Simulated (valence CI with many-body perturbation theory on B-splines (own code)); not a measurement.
**E1 transitions of Fr LXXII**

Computed by relativistic CI+MBPT: six valence electrons over a frozen Dirac-Fock core [Ne], radial functions for each j: 9 s, 9 p, 8 d, 6 f, 3 g, 1 h, with the one-electron correlation potential Σ1 (screened to all orders), the two-electron term Σ2, the three-electron term Σ3, Breit, model QED; selected single and double excitations, second order for the rest, scaled by the run's own slope (own B-spline code, finite nucleus).

The last digits are not significant, and no measured levels were compared; by estimate large intervals hold to a few tenths of a per cent, small ones and those within an open d or f shell to about a per cent. Among the levels kept, up to 1200 cm⁻¹ of a level comes from second order outside the variational space, and about a tenth of that is noise between levels of different J, which matters for small intervals.

Lines 1 to 50 of 136 in falling wavelength, among levels below 10336 × 10³ cm⁻¹, chosen from the strongest by gf and those to the six lowest levels. Wavelengths and rates use the calculated energies. Electric multipoles are in the length gauge with retardation, E1 and E2 with the static RPA response of the core. Weak lines are less certain than strong ones. Lines between different terms over intervals too small for the method are left out, as are lines whose strength nearly cancels. The highest levels of a list are the least certain.

Levels are named by their leading jj configuration (3d3/2^4 stands for four electrons in 3d with j = 3/2), which in mixed levels can hold well under half, so a name can repeat and another be missing. Letters in brackets count levels of one name in rising energy.

| λ vac (Å) | Upper | Lower | A (s⁻¹) | S (a.u.) |
| --- | --- | --- | --- | --- |
| 129.2 | (3s^2 3p1/2^2 3d3/2^2) J=2 | (3s^2 3p1/2^2 3p3/2 3d5/2) J=3 | 1.13e+07 | 6.01e-05 |
| 85.59 | (3s 3p1/2^2 3p3/2^2 3d3/2) J=2 | (3s^2 3p1/2 3p3/2^2 3d3/2) J=1 [d] | 3.76e+08 | 5.82e-04 |
| 77.35 | (3s 3p1/2^2 3p3/2^2 3d3/2) J=2 | (3s^2 3p1/2 3p3/2^2 3d3/2) J=1 [c] | 7.93e+08 | 9.05e-04 |
| 73.47 | (3s 3p1/2^2 3p3/2^2 3d3/2) J=2 | (3s^2 3p1/2 3p3/2^2 3d3/2) J=2 [c] | 9.46e+08 | 9.26e-04 |
| 69.03 | (3s 3p1/2^2 3p3/2^2 3d3/2) J=2 | (3s^2 3p1/2 3p3/2^2 3d3/2) J=3 [b] | 3.02e+08 | 2.45e-04 |
| 63.08 | (3s 3p1/2^2 3p3/2^2 3d3/2) J=2 | (3s^2 3p1/2 3p3/2^2 3d3/2) J=2 [b] | 9.99e+07 | 6.18e-05 |
| 55.62 | (3s 3p1/2^2 3p3/2^2 3d3/2) J=2 | (3s^2 3p1/2 3p3/2^2 3d3/2) J=3 [a] | 4.52e+09 | 1.92e-03 |
| 54.66 | (3s 3p1/2^2 3p3/2^2 3d3/2) J=2 | (3s^2 3p1/2 3p3/2^2 3d3/2) J=1 [b] | 2.64e+09 | 1.06e-03 |
| 54.35 | (3s 3p1/2^2 3p3/2^3) J=2 | (3s^2 3p1/2 3p3/2^3) J=2 | 1.89e+10 | 7.49e-03 |
| 53.33 | (3s 3p1/2^2 3p3/2^2 3d3/2) J=2 | (3s^2 3p1/2 3p3/2^2 3d3/2) J=2 [a] | 2.11e+10 | 7.90e-03 |
| 51.82 | (3s 3p1/2^2 3p3/2^3) J=2 | (3s^2 3p1/2 3p3/2^3) J=1 | 2.81e+10 | 9.66e-03 |
| 49.78 | (3s 3p1/2^2 3p3/2^2 3d3/2) J=2 | (3s^2 3p1/2 3p3/2^2 3d3/2) J=1 [a] | 2.12e+10 | 6.45e-03 |
| 49.67 | (3s^2 3p1/2 3p3/2^2 3d3/2) J=1 [a] | (3s^2 3p1/2 3p3/2^3) J=2 | 3.45e+10 | 6.26e-03 |
| 49.21 | (3s^2 3p1/2 3p3/2^2 3d5/2) J=3 [a] | (3s^2 3p1/2^2 3d5/2^2) J=4 | 3.16e+07 | 1.30e-05 |
| 47.55 | (3s^2 3p1/2 3p3/2^2 3d3/2) J=1 [a] | (3s^2 3p1/2 3p3/2^3) J=1 | 1.44e+10 | 2.29e-03 |
| 46.57 | (3s^2 3p1/2 3p3/2^2 3d3/2) J=2 [a] | (3s^2 3p1/2 3p3/2^3) J=2 | 5.23e+09 | 1.30e-03 |
| 46.44 | (3s^2 3p1/2 3p3/2^2 3d5/2) J=4 [b] | (3s^2 3p1/2^2 3d5/2^2) J=4 | 6.74e+07 | 3.00e-05 |
| 45.86 | (3s^2 3p1/2 3p3/2^2 3d5/2) J=5 | (3s^2 3p1/2^2 3d5/2^2) J=4 | 2.41e+07 | 1.26e-05 |
| 45.82 | (3s 3p1/2^2 3p3/2^2 3d3/2) J=2 | (3s 3p1/2^2 3p3/2^3) J=2 | 9.60e+07 | 2.28e-05 |
| 45.61 | (3s^2 3p1/2 3p3/2^2 3d3/2) J=1 [b] | (3s^2 3p1/2 3p3/2^3) J=2 | 5.15e+10 | 7.23e-03 |
| 45.39 | (3s^2 3p1/2 3p3/2^2 3d3/2) J=4 | (3s^2 3p1/2^2 3d3/2 3d5/2) J=4 | 5.82e+07 | 2.42e-05 |
| 44.96 | (3s^2 3p1/2 3p3/2^2 3d3/2) J=3 [a] | (3s^2 3p1/2 3p3/2^3) J=2 | 5.42e+09 | 1.70e-03 |
| 44.91 | (3s^2 3p1/2^2 3d3/2 3d5/2) J=2 | (3s^2 3p1/2^2 3p3/2 3d5/2) J=1 | 1.03e+10 | 2.31e-03 |
| 44.84 | (3s^2 3p1/2^2 3p3/2 3d3/2) J=1 | (3s^2 3p1/2^2 3p3/2^2) J=0 | 9.20e+09 | 1.23e-03 |
| 44.74 | (3s^2 3p1/2^2 3d3/2 3d5/2) J=3 | (3s^2 3p1/2^2 3p3/2 3d5/2) J=3 | 6.25e+09 | 1.93e-03 |
| 44.70 | (3s^2 3p1/2 3p3/2^2 3d3/2) J=2 [a] | (3s^2 3p1/2 3p3/2^3) J=1 | 2.62e+09 | 5.78e-04 |
| 44.38 | (3s^2 3p1/2 3p3/2^2 3d3/2) J=0 | (3s^2 3p1/2 3p3/2^3) J=1 | 2.48e+10 | 1.07e-03 |
| 43.83 | (3s^2 3p1/2^2 3d3/2 3d5/2) J=1 | (3s^2 3p1/2^2 3p3/2 3d5/2) J=1 | 4.63e+09 | 5.77e-04 |
| 42.77 | (3s^2 3p1/2^2 3p3/2 3d3/2) J=2 | (3s^2 3p1/2^2 3p3/2^2) J=2 | 1.45e+10 | 2.80e-03 |
| 42.66 | (3s^2 3p1/2^2 3d3/2 3d5/2) J=2 | (3s^2 3p1/2^2 3p3/2 3d5/2) J=3 | 9.92e+09 | 1.90e-03 |
| 42.55 | (3s^2 3p1/2^2 3d3/2^2) J=2 | (3s^2 3p1/2^2 3p3/2 3d3/2) J=3 | 1.27e+10 | 2.41e-03 |
| 42.54 | (3s^2 3p1/2^2 3d3/2^2) J=2 | (3s^2 3p1/2^2 3p3/2 3d3/2) J=1 | 1.52e+10 | 2.90e-03 |
| 41.89 | (3s^2 3p1/2^2 3d3/2 3d5/2) J=4 | (3s^2 3p1/2^2 3p3/2 3d5/2) J=3 | 6.98e+09 | 2.28e-03 |
| 41.48 | (3s^2 3p1/2^2 3d3/2 3d5/2) J=3 | (3s^2 3p1/2^2 3p3/2 3d5/2) J=2 | 1.18e+10 | 2.90e-03 |
| 41.19 | (3s^2 3p1/2^2 3p3/2 3d3/2) J=1 | (3s^2 3p1/2^2 3p3/2^2) J=2 | 2.35e+10 | 2.43e-03 |
| 41.18 | (3s^2 3p1/2^2 3p3/2 3d3/2) J=3 | (3s^2 3p1/2^2 3p3/2^2) J=2 | 4.54e+09 | 1.10e-03 |
| 41.04 | (3s^2 3p1/2 3p3/2^2 3d3/2) J=2 [b] | (3s^2 3p1/2 3p3/2^3) J=2 | 6.64e+09 | 1.13e-03 |
| 40.98 | (3s^2 3p1/2^2 3d3/2^2) J=2 | (3s^2 3p1/2^2 3p3/2 3d3/2) J=2 | 1.69e+10 | 2.88e-03 |
| 40.45 | (3s^2 3p1/2 3p3/2^3) J=2 | (3s^2 3p1/2^2 3p3/2 3d5/2) J=2 | 1.17e+08 | 1.91e-05 |
| 40.11 | (3s^2 3p1/2^2 3d3/2 3d5/2) J=3 | (3s^2 3p1/2^2 3p3/2 3d5/2) J=4 | 8.21e+09 | 1.83e-03 |
| 39.69 | (3s^2 3p1/2^2 3d3/2 3d5/2) J=2 | (3s^2 3p1/2^2 3p3/2 3d5/2) J=2 | 7.60e+08 | 1.17e-04 |
| 39.58 | (3s^2 3p1/2 3p3/2^2 3d3/2) J=2 [b] | (3s^2 3p1/2 3p3/2^3) J=1 | 5.56e+08 | 8.50e-05 |
| 38.86 | (3s^2 3p1/2 3p3/2^2 3d3/2) J=3 [b] | (3s^2 3p1/2 3p3/2^3) J=2 | 2.01e+09 | 4.07e-04 |
| 38.84 | (3s^2 3p1/2^2 3d3/2 3d5/2) J=1 | (3s^2 3p1/2^2 3p3/2 3d5/2) J=2 | 1.93e+10 | 1.67e-03 |
| 38.43 | (3s^2 3p1/2^2 3d3/2^2) J=0 | (3s^2 3p1/2^2 3p3/2 3d3/2) J=1 | 6.28e+10 | 1.76e-03 |
| 37.81 | (3s^2 3p1/2^2 3d3/2 3d5/2) J=4 | (3s^2 3p1/2^2 3p3/2 3d5/2) J=4 | 2.86e+10 | 6.87e-03 |
| 37.58 | (3s^2 3p1/2 3p3/2^2 3d3/2) J=2 [c] | (3s^2 3p1/2 3p3/2^3) J=2 | 3.02e+09 | 3.95e-04 |
| 35.47 | (3s^2 3p1/2 3p3/2^2 3d3/2) J=1 [c] | (3s^2 3p1/2 3p3/2^3) J=1 | 9.97e+09 | 6.59e-04 |
| 35.04 | (3s^2 3p1/2 3p3/2^2 3d3/2) J=1 [d] | (3s^2 3p1/2 3p3/2^3) J=2 | 3.68e+09 | 2.34e-04 |
| 28.87 | (3s^2 3p1/2 3p3/2^2 3d3/2) J=1 [b] | (3s^2 3p1/2^2 3d3/2^2) J=0 | 2.09e+08 | 7.44e-06 |

Time and hardware: the calculation behind this took 6.7 min of wall time on one thread of Intel Xeon at 2.3 GHz. The host was shared with other jobs, which can slow a run.
